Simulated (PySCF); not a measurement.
Si(F)(Me)2(SH) (C2H7FSSi), SMILES C[Si](S)(C)F. Atoms are numbered in the order given.

```xyz
12

C      1.5616    -0.1323    -1.2551
Si     0.1219    -0.3137    -0.0825
C     -1.2581    -1.3458    -0.7972
F      0.6588    -1.0471     1.2755
S     -0.5891     1.6025     0.6220
H      1.2564     0.4028    -2.1693
H      2.3770     0.4374    -0.7838
H      1.9492    -1.1207    -1.5525
H     -2.0682    -1.4734    -0.0630
H     -1.6831    -0.8644    -1.6932
H     -0.8881    -2.3424    -1.0895
H     -0.9747     2.0033    -0.6127
```

Geometry optimised at B3LYP-D3(BJ)/def2-SVP. One conformer was computed; it need not be the lowest.

Computed with PBE/def2-TZVP run with PySCF.

ESP charges are fitted to the potential on shells at 1.4 to 2.0 van der Waals radii. Atomic charges (e):

```tsv
atom	IAO	Mulliken	meta-Löwdin	Löwdin	ESP fit
C1	-0.76	-0.45	-0.63	-0.45	-0.94
Si2	1.27	0.54	1.12	(withheld)	0.88
C3	-0.76	-0.45	-0.63	-0.45	-0.96
F4	-0.52	-0.29	-0.49	0.01	-0.26
S5	-0.34	-0.31	-0.32	(withheld)	-0.35
H6	0.16	0.13	0.14	(withheld)	0.23
H7	0.17	0.15	0.14	(withheld)	0.22
H8	0.17	0.13	0.14	(withheld)	0.26
H9	0.17	0.15	0.14	(withheld)	0.23
H10	0.16	0.13	0.14	(withheld)	0.24
H11	0.17	0.13	0.14	(withheld)	0.27
H12	0.10	0.15	0.11	0.06	0.17
```

Question: Complete the blanks. (An estimate is asked for; the answer gives what the named calculation found.)

Answer: 
- Si2, Löwdin: -0.14
- S5, Löwdin: 0.14
- H6, Löwdin: 0.14
- H7, Löwdin: 0.14
- H8, Löwdin: 0.14
- H9, Löwdin: 0.14
- H10, Löwdin: 0.14
- H11, Löwdin: 0.14

Question: Give the Mayer and Wiberg (Löwdin basis) orders of the bonds. (The exact figures need the calculation; the answer reports its results.)

Answer: 
| bond | Mayer | Wiberg |
|---|---|---|
| C1–Si2 | 0.98 | 1.21 |
| Si2–C3 | 0.98 | 1.21 |
| Si2–F4 | 1.12 | 1.67 |
| Si2–S5 | 1.14 | 1.56 |
| C1–H6 | 0.93 | 0.89 |
| C1–H7 | 0.95 | 0.89 |
| C1–H8 | 0.94 | 0.89 |
| C3–H9 | 0.95 | 0.89 |
| C3–H10 | 0.93 | 0.89 |
| C3–H11 | 0.94 | 0.89 |
| S5–H12 | 0.93 | 1.01 |
